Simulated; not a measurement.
Gas-phase electronic energies from the program, PBE0-D4/def2-TZVP geometries. CBS: MP2 limit from def2 TZ/QZ plus the TZ coupled-cluster correction, frozen cores. This one scheme is used for every species. Functionals use def2-TZVPP. B3LYP here is the variant with VWN-RPA as its local correlation; programs differ in this. One conformer a species, not always the lowest.

Reaction (cleavage of the Si–Si bond): `Cl[SiH2][SiH]1CC1` + PH₃ → `P[SiH]1CC1` + `[SiH3]Cl`

```json
{"level": "B3LYP-D4", "ΔE (kJ/mol)": "-13.5"}
{"level": "HF/def2-QZVPP", "ΔE (kJ/mol)": "-24.1"}
```

(1) What does CCSD(T)/CBS give? (Estimate.)

Largest T1 diagnostic among the species: 0.013.

Answers

(1) Computed: -16.2 kJ/mol. The listed levels differ from it by 2.7, -7.9 kJ/mol.

The D4 term adds +4.3 kJ/mol with B3LYP and +2.7 kJ/mol with PBE0; it sums over pairs of atoms, weighted by their polarisabilities, and B3LYP, whose exchange is more repulsive, gets the larger term. In def2-TZVPP, CCSD(T) changes the Hartree–Fock value by +8.5 kJ/mol (the triples alone add +1.0 kJ/mol) and MP2 changes it by +3.7 kJ/mol.

CCSD(T)/CBS has its own doubt, a few kJ/mol and more with outer-core shells, so smaller differences from it don't rank the levels.

Wall times of runs on species here (4 to 12 atoms): PBE0-D4/def2-TZVPP single point (4 runs), 0.65 to 4.8 s each; CCSD(T)/def2-TZVPP single point (4 runs), 1 s to 8.2 min each. They ran on 2 to 4 threads of Arm Neoverse V1 or Intel Xeon 6975P-C (where recorded). Some hosts were shared, and the program was a development build.
